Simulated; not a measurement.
The numbers below are computed, except where a source is named.
Bh I, configuration [Rn] 5f14 6d5 7s2 (the NIST ground configuration).

Code: a radial shooting solver on a logarithmic mesh with Libxc functionals. Model: Dirac Kohn-Sham, exchange-only B88, spin-unpolarised, spherical densities, point nucleus; open shells are shared between the two j in proportion to 2j + 1.

Energy parts (eV):
part                   energy
total             -1139641.24
kinetic            1575303.62
electron-nucleus  -3109765.03
Hartree             412183.85
exchange            -17363.68

Orbitals (lengths in bohr, moments of r in powers of bohr):
orbital  occ.  eigenvalue (eV)   <1/r>      <r^2>
1s1/2       2        -170178.1   169.8  0.0001634
2s1/2       2        -33820.62   44.62   0.002345
2p1/2       2        -32720.59   44.30   0.001551
2p3/2       4        -24298.23   27.22   0.002705
3s1/2       2        -8931.311   15.74    0.01541
3p1/2       2        -8441.064   15.57    0.01362
3p3/2       4        -6425.028   11.02    0.01962
3d3/2       4        -5716.148   10.92    0.01443
3d5/2       6        -5353.924   10.19    0.01597
4s1/2       2        -2476.357   6.704    0.06965
4p1/2       2        -2248.163   6.565    0.06828
4p3/2       4        -1684.557   5.013    0.09298
4d3/2       4        -1344.794   4.845    0.08909
4d5/2       6        -1249.965   4.584    0.09627
4f5/2       6        -802.7771   4.362    0.08410
4f7/2       8        -775.4430   4.264    0.08731
5s1/2       2        -606.2373   3.071     0.2753
5p1/2       2        -508.8289   2.947     0.2897
5p3/2       4        -353.7726   2.346     0.3936
5d3/2       4        -216.3656   2.134     0.4570
5d5/2       6        -194.0243   2.026     0.4964
6s1/2       2         -96.4751   1.314      1.237
6p1/2       2         -64.6747   1.188      1.476
6p3/2       4         -36.9371  0.9264      2.225
5f5/2       6         -36.7122   1.594     0.7990
5f7/2       8         -32.6332   1.550     0.8449
7s1/2       2          -6.6085  0.4383      9.642
6d3/2       2          -4.5968  0.6180      5.373
6d5/2       3          -2.9868  0.5591      6.751

The highest occupied level is 6d5/2 at -2.987 eV. Summed over all electrons, <r^2> = 86.77 bohr^2, which gives a Langevin (diamagnetic) susceptibility term of -68.7 x 10^-6 cm^3/mol. The density falls to 0.001 e/bohr^3 at r = 4.78 bohr.

Run on one thread of a shared host, so times are rough (Arm Neoverse N1): 0.32 s of CPU time, 0.32 s wall, 15 iterations on 2728 mesh points.
